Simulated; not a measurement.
Reactions of `C[SiH2]S[SiH](C)Cl`.

Computed with an electronic-structure code on PBE0-D4/def2-TZVP structures; ΔE is electronic, products minus reactants. CCSD(T)/CBS adds triple-zeta CCSD(T) − MP2 to the extrapolated MP2 energy (def2 sets, frozen cores). This one scheme is used for every species. DFT in def2-TZVPP. B3LYP here is the variant with VWN-RPA as its local correlation; programs differ in this. Open shells (•) are unrestricted, without spin–orbit coupling. Elements past krypton have def2 core potentials. For Te outer-core shells are correlated without core-valence functions, which leaves a few kJ/mol of doubt a bond. Each species was taken in one conformer, which may not be the lowest.

```csv
reaction,ωB97M-V (kcal/mol),B3LYP-D4 (kcal/mol),HF/CBS(def2) (kcal/mol),ωB97X-V (kcal/mol)
`C[SiH2]S[SiH](C)Cl` → `C[SiH2]S[SiH2]Cl` + `[CH2]` (triplet),119.2,116.9,80.7,120.4
`C[SiH2]S[SiH](C)Cl` + H₂Te → `C[SiH2][TeH]` + `C[SiH](S)Cl`,2.7,2.6,0.1,2.4
`C[SiH2]S[SiH](C)Cl` → `C[SiH]([S])Cl`• + `C[SiH2]`•,96.0,90.1,65.0,94.9
`C[SiH2]S[SiH](C)Cl` → `C[SiH](C)S[SiH2]Cl`,1.3,1.2,1.6,1.3
`C[SiH2]S[SiH](C)Cl` + `O[SiH2]S` → `CO[SiH2]S` + `C[SiH2]S[SiH2]Cl`,28.9,27.9,23.6,27.4
`C[SiH2]S[SiH](C)Cl` + `C1=NC1` → `C[SiH2]C1C=N1` + `C[SiH](S)Cl`,18.7,18.7,17.4,18.7
`C[SiH2]S[SiH](C)Cl` + HCl → `C[SiH2]Cl` + `C[SiH](S)Cl`,-7.6,-7.0,-12.7,-7.8
`C[SiH2]S[SiH](C)Cl` + HCl → `C[SiH](Cl)S[SiH2]Cl` + CH₄,-23.6,-24.1,-25.8,-23.5
`C[SiH2]S[SiH](C)Cl` → `C[SiH2][S]`• + `C[SiH]Cl`•,96.7,90.4,65.1,95.3
`C[SiH2]S[SiH](C)Cl` → `C[SiH](S)Cl` + `C[SiH]`,72.0,72.0,66.9,75.2
```

(1) Give the CCSD(T)/CBS values in the same order. (Estimate.)

Largest T1 diagnostic: 0.013, for `C[SiH2][S]`•.

Results:

(1) The program gave: 118.2, 1.7, 96.0, 1.3, 29.1, 18.7, -6.8, -23.4, 96.8, 73.5 kcal/mol.

Wall times of runs on species here (2 to 15 atoms): PBE0-D4/def2-TZVPP single point (20 runs), 0.2 to 16 s each on 2 to 4 threads, plus one NVIDIA H100 GPU for 3 of the runs; PBE0-D4/def2-TZVP vibrational analysis (16 runs), 1.5 s to 3.2 min each on 2 to 4 threads, plus one NVIDIA H100 GPU for one of the runs. They ran on various AMD EPYC, Arm Neoverse and Intel Xeon processors (where recorded). Some hosts and some GPUs were shared with other jobs. The program was a development build.
